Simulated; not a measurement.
All-electron atom: Am50+ in [Kr] 4d9. All-electron calculation, Dirac Kohn-Sham, relativistic LDA (MacDonald-Vosko exchange, VWN5 correlation), spin-unpolarised, spherical densities, finite nucleus; open shells fill j = l - 1/2 first; Fermi nuclear charge, rms radius 5.9048 fm. Program: a radial shooting solver on a logarithmic mesh with Libxc functionals. Some entries of the table are withheld. Estimate them.

orbital,occ.,eigenvalue (eV),<r> (bohr)
1s1/2,2,(1),0.01309
2s1/2,2,-25929.99,0.05406
2p1/2,2,-25151.37,0.04356
2p3/2,4,-20730.35,0.05414
3s1/2,2,-8402.515,0.1398
3p1/2,2,-8047.675,0.1310
3p3/2,4,-7000.440,0.1492
3d3/2,4,(2),(3)
3d5/2,6,(4),(5)
4s1/2,2,-3718.566,0.2862
4p1/2,2,-3558.345,0.2814
4p3/2,4,-3225.719,0.3100
4d3/2,4,(6),0.2975
4d5/2,5,(7),0.3053

Answer. 
(1) 1s1/2 eigenvalue (eV): -126527.1
(2) 3d3/2 eigenvalue (eV): -6443.313
(3) 3d3/2 <r> (bohr): 0.1283
(4) 3d5/2 eigenvalue (eV): -6232.622
(5) 3d5/2 <r> (bohr): 0.1337
(6) 4d3/2 eigenvalue (eV): -2977.171
(7) 4d5/2 eigenvalue (eV): -2910.810

Run time: the run behind this took 0.09 s of wall time on one thread (processor not recorded).
